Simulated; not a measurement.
`C/C=C/C(F)(F)F` + H₂O → `OC(F)(F)F` + `C=CC` at 600 K and 1 bar (formal hydrolysis of a C–C bond).

Computed with an electronic-structure code on PBE0-D4/def2-TZVP structures; ΔE is electronic, products minus reactants. CCSD(T)/CBS adds triple-zeta CCSD(T) − MP2 to the extrapolated MP2 energy (def2 sets, frozen cores). This one scheme is used for every species. Each species was taken in one conformer, which may not be the lowest.

```json
{"species": "`C/C=C/C(F)(F)F`", "CCSD(T)/CBS energy (Eh)": "-454.58673", "H − E (kJ/mol)": "290.4", "S (J/(mol·K))": "450.7"}
{"species": "H₂O", "CCSD(T)/CBS energy (Eh)": "-76.37941", "H − E (kJ/mol)": "76.8", "S (J/(mol·K))": "212.8"}
{"species": "`OC(F)(F)F`", "CCSD(T)/CBS energy (Eh)": "-413.21409", "H − E (kJ/mol)": "116.8", "S (J/(mol·K))": "349.1"}
{"species": "`C=CC`", "CCSD(T)/CBS energy (Eh)": "-117.74610", "H − E (kJ/mol)": "248.6", "S (J/(mol·K))": "323.1"}
```

H − E and S are ideal-gas, rigid-rotor, harmonic terms from PBE0-D4/def2-TZVP, for one conformer and one mirror image of each species. 1 Eh = 2625.50 kJ/mol, R = 8.31446 J/(mol·K).

Problem. By hand: ΔE, ΔH, ΔS and ΔG.

Solution. ΔE = (-413.21409) + (-117.74610) − (-454.58673) − (-76.37941) = 0.00595 Eh = 15.6 kJ/mol. Δ(H − E) = 116.8 + 248.6 − 290.4 − 76.8 = -1.8, so ΔH = 13.8 kJ/mol. ΔS = 349.1 + 323.1 − 450.7 − 212.8 = 8.7 J/(mol·K). ΔG = 13.8 − 600 × (8.7)/1000 = 8.6 kJ/mol.

Problem. By hand: the equilibrium constant, and the temperature at which ΔG would vanish if ΔH and ΔS stayed fixed.

Solution. log₁₀ K = −ΔG/(RT ln 10) = -0.7. ΔG = 0 at ΔH/ΔS = 1586 K, though so small a ΔS makes that figure unsure.

TΔS isn't small against ΔH here. A doubt of 5 kJ/mol in ΔE shifts log₁₀ K by 0.4 here. Other conformers and mirror images would add mixing entropy, several J/(mol·K) or more a flexible species. These are equilibria of isolated gas molecules and say nothing of rates. Largest T1 diagnostic: 0.012 (customary marks: 0.02 for closed shells, 0.045 for open ones).

Wall-clock times of runs on species here (3 to 12 atoms): PBE0-D4/def2-TZVP relaxation (4 runs), 0.8 to 29 s each; PBE0-D4/def2-TZVP vibrational analysis (4 runs), 0.8 s to 3.7 min each. They ran on 2 to 4 threads of Arm Neoverse V2 (where recorded). Some hosts were shared, and the program was a development build.
